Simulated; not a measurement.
Mt83+, 26 electrons, occupied as [Ar] 3d8.

Calculated with a radial shooting solver on a logarithmic mesh with Libxc functionals: scalar-relativistic Kohn-Sham, PBEsol, spin-unpolarised, spherical densities, point nucleus.

Energy parts (eV):
part                       energy
total                  -977714.97
kinetic                1339851.48
electron-nucleus      -2418829.97
Hartree                 111528.61
exchange-correlation    -10265.10

Orbitals (lengths in bohr, moments of r in powers of bohr; r(90%) holds 90 % of the orbital's charge):
| orbital | occ. | eigenvalue (eV) | <1/r> | <r^4> | r(90%) | <r> |
|---|---|---|---|---|---|---|
| 1s | 2 | -186311.2 | 178.2 | 7.248e-08 | 0.0195 | 0.01026 |
| 2s | 2 | -42654.50 | 42.05 | 8.881e-06 | 0.0679 | 0.04300 |
| 2p | 6 | -34019.93 | 30.33 | 0.00001032 | 0.0705 | 0.04287 |
| 3s | 2 | -15719.84 | 15.42 | 0.0002876 | 0.162 | 0.1098 |
| 3p | 6 | -13348.04 | 12.25 | 0.0003946 | 0.175 | 0.1174 |
| 3d | 8 | -11974.34 | 11.08 | 0.0002965 | 0.164 | 0.1071 |

The highest occupied level is 3d at -11974.3 eV. Summed over all electrons, <r^2> = 0.2484 bohr^2, which gives a Langevin (diamagnetic) susceptibility term of -0.197 x 10^-6 cm^3/mol. For comparison, the ionisation energy in NIST's Atomic Spectra Database is 11870 eV (theoretical). In exact Kohn-Sham theory the highest level is minus the ionisation energy, but local and semilocal functionals leave it too shallow, through self-interaction and a potential that decays too fast; potentials with the right tail come closer. The density falls to 0.001 e/bohr^3 at r = 0.42 bohr.

Beside tabulated values, note that spin-unpolarised runs miss the spin-polarisation part of the exchange energy of open shells, and scalar-relativistic runs lack spin-orbit coupling.

Timing: the calculation behind this took 5.5 s (wall time) on one thread of Arm Neoverse N1. The host was shared with other jobs.
